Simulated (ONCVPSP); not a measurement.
# Building the ONCV potential for zinc (LDA (Perdew-Zunger), scalar-relativistic).

| Property | Result |
| --- | --- |
| Element | Zn |
| Generator | ONCVPSP 4.0.1 |
| Type | optimised norm-conserving Vanderbilt (ONCV) |
| Functional | LDA (Perdew-Zunger) |
| Relativity | scalar-relativistic |
| Frozen core | [Ar] |
| Valence charge | 12 |
| Reference configuration | 3d10 4s1.75 4p0.25 |
| Partial waves | 4s: rc 2.25 bohr, ncon 4, nbas 8, qcut 3.2 1/bohr, 2 projectors, debl 1 Ha; 4p: rc 3.00 bohr, ncon 4, nbas 7, qcut 2.8 1/bohr, 2 projectors, debl 3.9 Ha; 3d: rc 1.30 bohr, ncon 3, nbas 8, qcut 14 1/bohr, 2 projectors, debl 2.9 Ha |
| Local potential | polynomial inside 1.20 bohr (lpopt 5, dvloc0 0 Ha) |
| Core correction | none |

All-electron outer shells of the reference configuration (LDA (Perdew-Zunger), scalar-relativistic, ld1.x):

```csv
shell,level (eV),outermost node (bohr),outermost maximum (bohr)
3s,-129.23,0.28,0.59
3p,-83.86,0.25,0.59
3d,-11.01,–,0.56
4s,-6.62,0.85,2.06
4p,-1.54,0.92,3.00
```

(1) Estimate the cutoffs (Ha) at which the residual kinetic energy of the hardest occupied pseudo-wave falls to 1 and 0.1 mHa per electron.

(2) What does a ghost test show?

(3) Which valence shell sets the plane-wave cutoff?

Answers

(1) 69 Ha and 77 Ha.

(2) No bound ghost flagged; GHOST(+) flagged for s at 31.4 eV, p at 138.7 eV.

(3) 3d: 69 Ha for 1 mHa per electron, against 5 Ha for 4s.

Its largest configuration-test error is -3.0 meV (3d10 4s1 4p0). 1 of 4 tests not solved or not reliable.

Time and hardware: the ONCVPSP run behind this took 7.6 s (wall time) on one thread (processor not recorded). Launch command: `oncvpsp.x < Zn.dat > Zn.out`.
